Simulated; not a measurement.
Nudged elastic band run: Cl3H4NZr

The input (input.yaml):

```yaml
crystal:
  periodic: [false, false, false]
  atoms:
    - { symbol: Zr, position_ang: [-0.144799, -0.26439, -0.022178] }
    - { symbol: Cl, position_ang: [-0.263667, -0.450727, 2.328054] }
    - { symbol: Cl, position_ang: [2.010163, -0.289273, -0.972034] }
    - { symbol: Cl, position_ang: [-1.369554, 1.632654, -0.720973] }
    - { symbol: "N", position_ang: [-1.073922, -1.881439, -0.754317] }
    - { symbol: H, position_ang: [-1.926081, -2.305829, -0.366442] }
    - { symbol: H, position_ang: [-0.804356, -2.392233, -1.604204] }
    - { symbol: H, position_ang: [1.714011, 2.605443, 1.246788] }
    - { symbol: H, position_ang: [1.488906, 2.238295, 1.884208] }
basis:
  gaussian: { orbitals: def2-SVP }
hamiltonian:
  xc: pbe
neb:
  order_check: false
  images: 7
  f_tol: 0.05
  max_iterations: 47
  final_atoms:
    - { symbol: Zr, position_ang: [-0.77937822, 0.28639319, -0.41815287] }
    - { symbol: Cl, position_ang: [-1.20661285, 0.939642, 1.80428445] }
    - { symbol: Cl, position_ang: [1.20646936, 1.10945913, -1.38434063] }
    - { symbol: Cl, position_ang: [-2.60652627, 0.88778539, -1.78985276] }
    - { symbol: "N", position_ang: [-0.63981909, -1.71390493, -0.4162297] }
    - { symbol: H, position_ang: [-1.07670835, -2.34528614, 0.26756357] }
    - { symbol: H, position_ang: [-0.15750094, -2.27987752, -1.12655014] }
    - { symbol: H, position_ang: [2.66927178, 1.0161589, 1.72906137] }
    - { symbol: H, position_ang: [2.22150557, 0.992131, 2.3531187] }
  initial_path:
    images:
      - { positions_ang: [[-0.144799, -0.26439, -0.022178], [-0.263667, -0.450727, 2.328054], [2.010163, -0.289273, -0.972034], [-1.369554, 1.632654, -0.720973], [-1.073922, -1.881439, -0.754317], [-1.926081, -2.305829, -0.366442], [-0.804356, -2.392233, -1.604204], [1.714011, 2.605443, 1.246788], [1.488906, 2.238295, 1.884208]] }
      - { positions_ang: [[-0.10857698, -0.19836321, -0.01670209], [-0.19734071, -0.33664249, 2.46347029], [2.10163075, -0.21818167, -0.93921279], [-1.32335412, 1.73842476, -0.75149451], [-1.06629326, -1.86205877, -0.74871495], [-1.83925907, -2.33391526, -0.28832071], [-0.85548371, -2.30799355, -1.64343139], [1.56804029, 2.37911418, 1.10347231], [1.3513378, 2.03211699, 1.83983584]] }
      - { positions_ang: [[-0.07235496, -0.13233642, -0.01122618], [-0.13101443, -0.22255797, 2.59888659], [2.1930985, -0.14709033, -0.90639158], [-1.27715424, 1.84419552, -0.78201601], [-1.05866452, -1.84267853, -0.7431129], [-1.75243713, -2.36200152, -0.21019943], [-0.90661142, -2.22375409, -1.68265879], [1.42206958, 2.15278537, 0.96015662], [1.21376961, 1.82593899, 1.79546369]] }
      - { positions_ang: [[-0.03613294, -0.06630962, -0.00575027], [-0.06468814, -0.10847346, 2.73430288], [2.28456625, -0.075999, -0.87357037], [-1.23095436, 1.94996628, -0.81253752], [-1.05103578, -1.8232983, -0.73751085], [-1.6656152, -2.39008778, -0.13207814], [-0.95773912, -2.13951464, -1.72188618], [1.27609888, 1.92645655, 0.81684093], [1.07620141, 1.61976098, 1.75109153]] }
      - { positions_ang: [[8.908e-05, -0.00028283, -0.00027436], [0.00163815, 0.00561105, 2.86971917], [2.37603401, -0.00490766, -0.84074916], [-1.18475448, 2.05573703, -0.84305902], [-1.04340704, -1.80391807, -0.73190881], [-1.57879326, -2.41817404, -0.05395686], [-1.00886683, -2.05527519, -1.76111358], [1.13012817, 1.70012773, 0.67352523], [0.93863322, 1.41358297, 1.70671938]] }
      - { positions_ang: [[-0.19477775, 0.07138617, -0.10474398], [-0.3004246, 0.23911879, 2.60336049], [2.08364284, 0.27368403, -0.97664703], [-1.54019743, 1.76374912, -1.07975746], [-0.94251005, -1.78141478, -0.65298903], [-1.45327203, -2.39995207, 0.02642325], [-0.79602536, -2.11142577, -1.60247272], [1.51491407, 1.52913553, 0.93740927], [1.25935131, 1.30821998, 1.86831921]] }
      - { positions_ang: [[-0.38964457, 0.14305518, -0.20921361], [-0.60248735, 0.47262652, 2.33700181], [1.79125168, 0.55227573, -1.1125449], [-1.89564037, 1.47176121, -1.31645589], [-0.84161306, -1.7589115, -0.57406925], [-1.3277508, -2.38173009, 0.10680335], [-0.58318388, -2.16757635, -1.44383186], [1.89969997, 1.35814332, 1.2012933], [1.5800694, 1.20285698, 2.02991904]] }
      - { positions_ang: [[-0.5845114, 0.21472418, -0.31368324], [-0.9045501, 0.70613426, 2.07064313], [1.49886052, 0.83086743, -1.24844276], [-2.25108332, 1.1797733, -1.55315433], [-0.74071608, -1.73640822, -0.49514948], [-1.20222957, -2.36350812, 0.18718346], [-0.37034241, -2.22372693, -1.285191], [2.28448588, 1.18715111, 1.46517734], [1.90078748, 1.09749399, 2.19151887]] }
      - { positions_ang: [[-0.77937822, 0.28639319, -0.41815287], [-1.20661285, 0.939642, 1.80428445], [1.20646936, 1.10945913, -1.38434063], [-2.60652627, 0.88778539, -1.78985276], [-0.63981909, -1.71390493, -0.4162297], [-1.07670835, -2.34528614, 0.26756357], [-0.15750094, -2.27987752, -1.12655014], [2.66927178, 1.0161589, 1.72906137], [2.22150557, 0.992131, 2.3531187]] }
```

Command:

```bash
$ dft run input.yaml --threads 2 --pin off --max-ram 3072MiB --backend cpu --events-out ev --progress --plain --runs-dir out
```

Output, in part (warnings, iteration lines, the closing report on the highest movable image, with atoms numbered from 0):

```
NEB end point (image 0): max|allowed force component| = 2.141e-2 eV/Å (the criterion of neb.relax_end_points is 1.000e-2)
NEB end point (image 8): max|allowed force component| = 9.116e-3 eV/Å (the criterion of neb.relax_end_points is 1.000e-2)
NEB iter   1: max|band force component| = 3.708e0 eV/Å  barrier→ = 2.7224 eV  barrier← = 2.7152 eV  Δτ_max = 0.2000 Å  (273 SCF iters)
NEB iter   2: max|band force component| = 3.078e0 eV/Å  barrier→ = 1.3552 eV  barrier← = 1.3480 eV  Δτ_max = 0.1972 Å  (252 SCF iters)
NEB iter   3: max|band force component| = 2.164e0 eV/Å  barrier→ = 0.6611 eV  barrier← = 0.6539 eV  Δτ_max = 0.1998 Å  (220 SCF iters)
NEB iter   4: max|band force component| = 1.419e0 eV/Å  barrier→ = 0.5062 eV  barrier← = 0.4989 eV  Δτ_max = 0.1997 Å  (208 SCF iters)
NEB iter   5: max|band force component| = 1.560e0 eV/Å  barrier→ = 0.4127 eV  barrier← = 0.4055 eV  Δτ_max = 0.1000 Å  (210 SCF iters)
NEB iter   6: max|band force component| = 1.644e0 eV/Å  barrier→ = 0.3419 eV  barrier← = 0.3347 eV  Δτ_max = 0.2000 Å  (211 SCF iters)
NEB iter   7: max|band force component| = 1.654e0 eV/Å  barrier→ = 0.3170 eV  barrier← = 0.3098 eV  Δτ_max = 0.1999 Å  (202 SCF iters)
NEB iter   8: max|band force component| = 1.552e0 eV/Å  barrier→ = 0.2938 eV  barrier← = 0.2865 eV  Δτ_max = 0.1996 Å  (209 SCF iters)
NEB iter   9: max|band force component| = 1.665e0 eV/Å  barrier→ = 0.3162 eV  barrier← = 0.3090 eV  Δτ_max = 0.1993 Å  (209 SCF iters)
NEB iter  10: max|band force component| = 1.648e0 eV/Å  barrier→ = 0.2257 eV  barrier← = 0.2184 eV  Δτ_max = 0.2000 Å  (198 SCF iters)
NEB iter  11: max|band force component| = 1.061e0 eV/Å  barrier→ = 0.0864 eV  barrier← = 0.0791 eV  Δτ_max = 0.1881 Å  (204 SCF iters)
NEB iter  12: max|band force component| = 9.327e-1 eV/Å  barrier→ = 0.0661 eV  barrier← = 0.0588 eV  Δτ_max = 0.1737 Å  (204 SCF iters)
NEB iter  13: max|band force component| = 7.320e-1 eV/Å  barrier→ = 0.0505 eV  barrier← = 0.0432 eV  Δτ_max = 0.2000 Å  (199 SCF iters)
NEB iter  14: max|band force component| = 2.563e-1 eV/Å  barrier→ = 0.0298 eV  barrier← = 0.0226 eV  CI = image 4  Δτ_max = 0.1205 Å  (211 SCF iters)
NEB iter  15: max|band force component| = 2.659e-1 eV/Å  barrier→ = 0.0256 eV  barrier← = 0.0184 eV  CI = image 4  Δτ_max = 0.1029 Å  (207 SCF iters)
NEB iter  16: max|band force component| = 1.560e-1 eV/Å  barrier→ = 0.0178 eV  barrier← = 0.0106 eV  CI = image 5  Δτ_max = 0.1322 Å  (202 SCF iters)
NEB iter  17: max|band force component| = 1.228e-1 eV/Å  barrier→ = 0.0141 eV  barrier← = 0.0069 eV  CI = image 5  Δτ_max = 0.1279 Å  (202 SCF iters)
NEB iter  18: max|band force component| = 1.461e-1 eV/Å  barrier→ = 0.0116 eV  barrier← = 0.0043 eV  CI = image 5  Δτ_max = 0.0640 Å  (205 SCF iters)
NEB iter  19: max|band force component| = 1.093e-1 eV/Å  barrier→ = 0.0105 eV  barrier← = 0.0033 eV  CI = image 5  Δτ_max = 0.0638 Å  (195 SCF iters)
NEB iter  20: max|band force component| = 7.625e-2 eV/Å  barrier→ = 0.0099 eV  barrier← = 0.0027 eV  CI = image 5  Δτ_max = 0.0248 Å  (191 SCF iters)
NEB iter  21: max|band force component| = 5.374e-2 eV/Å  barrier→ = 0.0098 eV  barrier← = 0.0025 eV  CI = image 5  Δτ_max = 0.0441 Å  (188 SCF iters)
NEB iter  22: max|band force component| = 1.248e-1 eV/Å  barrier→ = 0.0123 eV  barrier← = 0.0051 eV  CI = image 4  Δτ_max = 0.0220 Å  (182 SCF iters)
NEB iter  23: max|band force component| = 6.277e-2 eV/Å  barrier→ = 0.0101 eV  barrier← = 0.0029 eV  CI = image 5  Δτ_max = 0.0436 Å  (179 SCF iters)
NEB iter  24: max|band force component| = 1.529e-1 eV/Å  barrier→ = 0.0132 eV  barrier← = 0.0060 eV  CI = image 3  Δτ_max = 0.0219 Å  (200 SCF iters)
NEB iter  25: max|band force component| = 7.516e-2 eV/Å  barrier→ = 0.0099 eV  barrier← = 0.0027 eV  CI = image 3  Δτ_max = 0.0440 Å  (195 SCF iters)
NEB iter  26: max|band force component| = 7.597e-2 eV/Å  barrier→ = 0.0097 eV  barrier← = 0.0024 eV  CI = image 5  Δτ_max = 0.0409 Å  (203 SCF iters)
NEB iter  27: max|band force component| = 1.689e-2 eV/Å  barrier→ = 0.0096 eV  barrier← = 0.0024 eV  CI = image 5  Δτ_max = 0.0000 Å  (406 SCF iters)
Total energy: -40380.76031066 eV, -1483.9655703542 hartree
Atom 0 at    -0.642702     0.053293    -0.308995 Å, force    -0.001047    -0.000102    -0.001740 eV/Å
Atom 1 at    -0.904336     0.400337     2.006271 Å, force     0.000287     0.000157     0.001924 eV/Å
Atom 2 at     1.465597     0.598126    -1.209368 Å, force     0.000249     0.000213    -0.000059 eV/Å
Atom 3 at    -2.323181     1.235349    -1.475472 Å, force     0.000309    -0.000384    -0.000319 eV/Å
Atom 4 at    -0.920018    -1.905606    -0.634134 Å, force     0.000365     0.001955    -0.000325 eV/Å
Atom 5 at    -1.515124    -2.527648    -0.072023 Å, force     0.000035    -0.000671    -0.000033 eV/Å
Atom 6 at    -0.530570    -2.442006    -1.420089 Å, force    -0.000389    -0.001145     0.000276 eV/Å
Atom 7 at     2.711908     1.746812     1.745641 Å, force     0.000454     0.000449    -0.000574 eV/Å
Atom 8 at     2.289126     1.733844     2.387070 Å, force    -0.000264    -0.000472     0.000850 eV/Å
Dipole moment:    -0.035103    -0.621554    -0.062789 e Å
```

It converged. The top lies less than 8 meV above the higher end, about what the thresholds resolve: that end is a shoulder or a very shallow well. A vibrational analysis at the climbing image gives no mode beyond 40i cm⁻¹: the surface is too flat there to confirm a saddle point.

Final band:

| image | path coordinate (Å) | energy (eV) |
| --- | --- | --- |
| 0 | 0.00 | 0.000 |
| 1 | 0.62 | 0.002 |
| 2 | 1.24 | 0.005 |
| 3 | 1.86 | 0.008 |
| 4 | 2.47 | 0.009 |
| 5 | 3.09 | 0.010 |
| 6 | 3.68 | 0.009 |
| 7 | 4.28 | 0.008 |
| 8 | 4.87 | 0.007 |

The run took 18 min on 2 threads of Intel(R) Xeon(R) Processor @ 2.50GHz (Skylake/Cascade Lake) (shared host), peak memory 0.19 GiB.
